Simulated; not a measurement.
ZnEt2 (C₄H₁₀Zn). Total charge 0; singlet. Geometry PBE-D4/def2-SVP; atoms count from 1.

Cartesian coordinates in Å:
```
C 0.151 1.403 1.363
C 0.156 0.913 2.819
C -0.143 -1.408 -1.365
C -0.163 -0.909 -2.818
Zn 0.005 -0.004 0.001
H -0.686 2.119 1.201
H 1.077 1.984 1.151
H 0.240 1.750 3.548
H -0.772 0.361 3.079
H 1.003 0.226 3.028
H -1.063 -1.997 -1.147
H 0.701 -2.118 -1.213
H -0.249 -1.743 -3.550
H -1.017 -0.227 -3.015
H 0.759 -0.350 -3.082
```

Another isomer (singlet) lies 0.23 eV lower at PBE0-D4/def2-TZVP; other spin states weren't run for this one.

Estimate the Mulliken populations from the PBE0/def2-TZVP orbitals of the program.


| atom | charge (e) | d electrons |
| --- | --- | --- |
| C1 | -0.36 | – |
| C2 | -0.40 | – |
| C3 | -0.36 | – |
| C4 | -0.40 | – |
| Zn5 | 0.35 | 9.99 |
| H6 | 0.11 | – |
| H7 | 0.11 | – |
| H8 | 0.12 | – |
| H9 | 0.12 | – |
| H10 | 0.12 | – |
| H11 | 0.11 | – |
| H12 | 0.11 | – |
| H13 | 0.12 | – |
| H14 | 0.12 | – |
| H15 | 0.12 | – |
Mulliken values depend strongly on the basis.

And the Mayer bond orders between heavy atoms (over 0.3)?

C1–Zn5 0.87 (1.96 Å); C3–Zn5 0.87 (1.96 Å); C1–C2 1.02 (1.54 Å); C3–C4 1.02 (1.54 Å).
